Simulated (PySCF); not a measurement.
AlAsF₂H₄O, neutral, multiplicity 1.

```xyz
9

Al    -0.0278     0.5649     0.9890
F      1.5280     0.3214     1.5577
F     -1.2164    -0.2897     1.8015
O     -0.4233     2.0273     0.2008
H     -0.5186     2.9008     0.5820
As     0.0400    -0.7157    -1.2047
H      0.3403    -2.1869    -1.2526
H      1.0146    -0.2401    -2.2422
H     -1.2137    -0.7019    -2.0295
```
Charge 0, spin multiplicity 1.

Geometry: ωB97X-D3(BJ)/def2-SVP. The geometry has at least one imaginary mode, so it is a saddle point at that level. The structure was generated by enumeration; whether it is a known compound was not checked. Other conformers were not sampled.

All values below come from PBE/pcSseg-1 run with PySCF. Non-relativistic, no solvent.

Computed absolute GIAO shielding of each atom: isotropic value and principal components (ppm):
| atom | σ(iso) | σ11 | σ22 | σ33 | span |
|---|---|---|---|---|---|
| Al1 | 487.9 | 422.5 | 507.6 | 533.5 | 111.1 |
| F2 | 326.2 | 269.4 | 287.5 | 421.7 | 152.4 |
| F3 | 324.8 | 268.1 | 285.6 | 420.7 | 152.6 |
| O4 | 305.2 | 284.5 | 287.4 | 343.7 | 59.2 |
| H5 | 30.1 | 21.9 | 22.8 | 45.7 | 23.8 |
| As6 | 1747.6 | 1701.1 | 1765.7 | 1775.9 | 74.8 |
| H7 | 27.8 | 21.5 | 21.6 | 40.4 | 18.9 |
| H8 | 27.7 | 21.3 | 22.0 | 39.9 | 18.7 |
| H9 | 27.7 | 21.3 | 22.0 | 39.9 | 18.6 |
